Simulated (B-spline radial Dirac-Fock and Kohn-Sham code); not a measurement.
**Auger decay of the 1s hole in Fr⁵⁺**

System: francium as Fr⁵⁺, [Xe] 4f14 5d10 6s2 6p2.

These are calculated numbers from a radial atomic solver; the model is one-electron (LDA, Dirac) transition rates at Dirac-Fock energies. Kinetic energies are configuration averages from the vacuum level; the two-hole energies are estimated from single-hole states. The rates lack the Breit term, which in heavy atoms raises K-L1L1 and K-L1L2.

| transition | kinetic energy (eV) | width (meV) | share (%) |
| --- | --- | --- | --- |
| K-L1L1 | 63492.3 | 174 | 9.2 |
| K-L1L2 | 64237.9 | 266 | 14.1 |
| K-L1L3 | 67142.8 | 171 | 9.1 |
| K-L2L3 | 67823.3 | 383 | 20.3 |
| K-L3L3 | 70723.2 | 132 | 7.0 |
| K-L1M1 | 77654.6 | 70.7 | 3.8 |
| K-L1M2 | 77970.9 | 61.5 | 3.3 |
| K-L2M3 | 79376.9 | 77.6 | 4.1 |
| K-L3M2 | 81583.9 | 68.2 | 3.6 |
| K-L3M3 | 82260.6 | 54.2 | 2.9 |

The listed channels hold 77 % of the non-radiative rate. Summed by principal shells, of 1.88 eV in all: KLL 60.9 %, KLM 26.2 %, KLN 6.6 %, KMM 2.7 %, KLO 1.5 %, KMN 1.3 %.
